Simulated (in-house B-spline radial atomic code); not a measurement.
Ionisation energies along the 19-electron series, configuration [Ar] 3d1, as differences of self-consistent energies. NIST's values go from ground level to ground level; the uncertainty of those that are theory runs from under 0.1 % in few-electron ions to several per cent in heavy many-electron ones. Computed with an all-electron radial atomic-structure program (B-spline basis): non-relativistic Hartree-Fock, average of the configuration, point nuclei.

This level leaves out relativity, spin-orbit splitting included, which matters for heavy ions.

| ion | configuration after | ionisation energy (eV) | IE/(q+1)² (eV) | -ε less Coulomb ΔSCF (eV) | tabulated value (eV) | tabulated kind | computed minus tabulated (eV) |
| --- | --- | --- | --- | --- | --- | --- | --- |
| Am76+ | [Ne] 3s2 3p6 | 9712.7 | 1.6382 | 1.7515 | 9960 | tabulated theory | -247 |
| Cm77+ | [Ne] 3s2 3p6 | 9957.2 | 1.6366 | 1.7526 | 10220 | tabulated theory | -263 |
| Bk78+ | [Ne] 3s2 3p6 | ? | ? | ? | ? | tabulated theory | ? |
| Cf79+ | [Ne] 3s2 3p6 | 10455.4 | 1.6337 | 1.7547 | 10740 | tabulated theory | -285 |
| Es80+ | [Ne] 3s2 3p6 | ? | ? | ? | ? | tabulated theory | ? |
| Fm81+ | [Ne] 3s2 3p6 | 10965.7 | 1.6308 | 1.7568 | 11280 | tabulated theory | -314 |

Question: Fill in the row of Bk78+.

Answer: ionisation energy (eV): 10204.8; IE/(q+1)² (eV): 1.6351; -ε less Coulomb ΔSCF (eV): 1.7537; tabulated value (eV): 10480; computed minus tabulated (eV): -275.

Question: Fill in the row of Es80+.

Answer: ionisation energy (eV): 10709.0; IE/(q+1)² (eV): 1.6322; -ε less Coulomb ΔSCF (eV): 1.7558; tabulated value (eV): 11010; computed minus tabulated (eV): -301.

Cost: 12 timed runs behind this took 0.02 to 0.06 s of wall time each (median 0.04 s), on one thread (processor not recorded).
